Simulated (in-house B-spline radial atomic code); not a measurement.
A run on an ion of nuclear charge 1 with 1.8 electrons that did not converge. Method: non-relativistic PBEsol, spin-polarised, spherical fractional occupations, point nucleus; computed with a B-spline radial code for spherical atoms.

Command:
```bash
python run_scf.py task.json out
```
Settings:
```
Z                1
configuration    1s1.8
hamiltonian      nr
method           pbesol
spin_polarised   True
```

First and last ten iterations of the last attempt (damped for 15 steps, keeping 80 % of the old Fock matrix, then DIIS):
```
 iter        energy (Eh)    residual
    1          -0.442881    2.33e-02
    2          -0.035615    1.46e-03
    3          -0.038013    1.20e-03
    4          -0.522288    2.08e-03
    5          -0.522807    1.56e-03
    6          -0.523142    1.20e-03
    7          -0.523360    9.73e-04
    8          -0.523506    8.65e-04
    9          -0.523604    7.56e-04
   10          -0.523672    6.53e-04
  111          -0.458177    1.59e-02
  112          -0.386053    1.60e-02
  113          -0.390447    1.58e-02
  114          -0.392552    1.56e-02
  115          -0.437872    1.22e-02
  116          -0.394861    1.52e-02
  117          -0.398945    1.46e-02
  118          -0.398896    1.46e-02
  119          -0.398565    1.46e-02
  120          -0.229813    7.63e-02
 not converged after 120 iterations
```

The smallest residual met was 2.5e-04; the threshold is about 1e-07. No energy from this run should be used. The likely cause: this method binds the added charge weakly or not at all at the basis-set limit, so charge moves back and forth between the atom and the box. Cost of the run: 0.39 s on 1 thread of Arm Neoverse V1, on a shared host.
